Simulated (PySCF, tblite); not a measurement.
Isomers of C5H15N3Si, one GFN2-xTB conformer each. Single-point energies are computed at PBE0/pcSseg-1 (PySCF, gas phase, no added dispersion term), electronic only.

| SMILES | GFN2-xTB relative energy (kcal/mol) |
| --- | --- |
| CC1(N[Si](C)(N)N)CC1 | 0.0 |
| CN1CC[Si@@]1(N)CCN | 16.9 |
| C=C([SiH2]N)N(C)CCN | 30.8 |

Conformers: `[CH3:1][C:2]1([NH:3][Si:4]([CH3:5])([NH2:6])[NH2:7])[CH2:8][CH2:9]1` with C1–C2–N3–Si4 112°, C2–N3–Si4–C5 -46°, N3–Si4–N6–H 56° and -169°, N3–Si4–N7–H 56° and -172°; `[CH3:1][N:2]1[CH2:3][CH2:4][Si@@:5]1([NH2:6])[CH2:7][CH2:8][NH2:9]` with C4–Si5–N6–H -28° and 116°, C4–Si5–C7–C8 -90°, Si5–C7–C8–N9 -67°, C7–C8–N9–H -178° and -60°; `[CH2:1]=[C:2]([SiH2:3][NH2:4])[N:5]([CH3:6])[CH2:7][CH2:8][NH2:9]` with C1–C2–Si3–N4 119°, C2–Si3–N4–H -13° and -158°, C1–C2–N5–C6 3°, C2–N5–C7–C8 82°, N5–C7–C8–N9 -63°.

Question: What does PBE0/pcSseg-1 give for the same structures?

Answer: 
```csv
SMILES,PBE0/pcSseg-1 E (Eh),PBE0/pcSseg-1 (kcal/mol),GFN2-xTB (kcal/mol),point group
CC1(N[Si](C)(N)N)CC1,-652.77937,0.0,0.0,C1
CN1CC[Si@@]1(N)CCN,-652.74402,22.2,16.9,C1
C=C([SiH2]N)N(C)CCN,-652.69118,55.3,30.8,C1
```

Both levels put the same isomer lowest; measured from each level's own lowest isomer, the values differ by up to 24.5 kcal/mol (C=C([SiH2]N)N(C)CCN: 30.8 against 55.3). As drawn, the lowest has a three-membered ring, which the highest lacks; the highest has a C=C bond outside aromatic rings, which the lowest lacks.

Question: Which frontier levels, dipoles and rotational constants go with these structures?

Answer: 
```csv
SMILES,"HOMO (eV, PBE0/pcSseg-1)",LUMO (eV),dipole (D),"A, B, C (MHz)"
CC1(N[Si](C)(N)N)CC1,-6.32,1.09,1.46,"2083, 918.7, 862.9"
CN1CC[Si@@]1(N)CCN,-5.69,1.14,2.30,"2433, 817.1, 781.7"
C=C([SiH2]N)N(C)CCN,-5.69,0.48,2.94,"1571, 1231, 880.5"
```

Question: What happens when harmonic zero-point energies from GFN2-xTB frequencies are added?

Answer: 
| SMILES | ZPE (kcal/mol) | electronic (kcal/mol) | with ZPE (kcal/mol) |
| --- | --- | --- | --- |
| CC1(N[Si](C)(N)N)CC1 | 127.2 | 0.0 | 0.0 |
| CN1CC[Si@@]1(N)CCN | 129.1 | 22.2 | 24.1 |
| C=C([SiH2]N)N(C)CCN | 125.2 | 55.3 | 53.4 |

The zero-point energies span 3.9 kcal/mol. The order is unchanged.

Wall-clock times with 24 atoms in the input: PBE0/pcSseg-1 NMR shielding in PySCF (3 runs), 88 s to 2.8 min each. They ran on one thread of Arm Neoverse N1 or Intel Xeon at 2.5 GHz. The hosts were shared, so the times are rough.
